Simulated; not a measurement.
Values are calculated unless marked as measured or tabulated.
Ionisation of the neptunium ion Np3+, [Rn] 5f4, to [Rn] 5f3 as the strength of local exchange is varied. Level of theory: scalar-relativistic Kohn-Sham, Slater X-alpha exchange (alpha = 2/3 is LDA exchange), no correlation, spin-polarised, spherical densities, finite nucleus; open shells are filled with parallel spins first (spin-orbit coupling, left out, can overturn this in heavy ions); Fermi nuclear charge, rms radius 5.7436 fm (a radial shooting solver on a logarithmic mesh with Libxc functionals).

alpha  E(Np3+) (hartree)  exchange (hartree)  IE (eV)  -e of the level emptied (eV)  <r> of it (bohr)
0.554        -28645.3560           -378.2845   30.919                   24.113 (5f)             1.390
0.613        -28686.0004           -419.1740   32.385                   25.464 (5f)             1.366
0.667        -28723.2516           -456.6992   33.759                   26.737 (5f)             1.346
0.695        -28742.5863           -476.1947   34.484                   27.411 (5f)             1.336
0.703        -28748.1129           -481.7696   34.692                   27.605 (5f)             1.333
0.881        -28871.3583           -606.3579   39.503                   32.116 (5f)             1.275
0.965        -28929.7034           -665.5153   41.882                   34.365 (5f)             1.251

NIST Atomic Spectra Database: 33.8 +/- 0.4 eV (semi-empirical). The Delta-SCF value meets it near alpha = 0.67. Open shells are spherical and high-spin; term and fine-structure splittings are not resolved. Spin-orbit splitting is averaged out at the scalar-relativistic level.

Run times: 14 timed runs behind this took 0.38 to 0.41 s of wall time each (median 0.4 s), on one thread (processor not recorded).
